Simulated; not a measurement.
Results of a calculation; reference values are marked as such.
Pa3+, configuration [Rn] 7s2 (not the ground configuration). Code: a radial shooting solver on a logarithmic mesh with Libxc functionals. Model: Dirac Kohn-Sham, PBE, spin-unpolarised, spherical densities, finite nucleus; Fermi nuclear charge, rms radius 5.6995 fm.

Unscreened Slater integrals over Kohn-Sham orbitals (cm^-1). Large and small components are both included. Empty in this configuration: 6d3/2.

integral          value
F0(7s1/2,7s1/2)   62776
F0(7s1/2,6p3/2)   74344
G1(7s1/2,6p3/2)  9440.9
F0(7s1/2,6p1/2)   75713
G1(7s1/2,6p1/2)  6433.0
F0(7s1/2,6s1/2)   76768
G0(7s1/2,6s1/2)  4061.3
F0(7s1/2,6d3/2)   70052
G2(7s1/2,6d3/2)   22164
F0(6p3/2,6p3/2)  109800
F2(6p3/2,6p3/2)   60422
F0(6p3/2,6p1/2)  115450
G2(6p3/2,6p1/2)   60311
F0(6p3/2,6s1/2)  119690
G1(6p3/2,6s1/2)   72388
F0(6p3/2,6d3/2)   94073
F2(6p3/2,6d3/2)   48110
G1(6p3/2,6d3/2)   55949
G3(6p3/2,6d3/2)   35429
F0(6p1/2,6p1/2)  122560
F0(6p1/2,6s1/2)  128060
G1(6p1/2,6s1/2)   88290
F0(6p1/2,6d3/2)   97054
G1(6p1/2,6d3/2)   46089
F0(6s1/2,6s1/2)  134640
F0(6s1/2,6d3/2)   99219
G2(6s1/2,6d3/2)   28977
F0(6d3/2,6d3/2)   84434
F2(6d3/2,6d3/2)   45818

The run behind this took 0.21 s of wall time on one thread (processor not recorded).
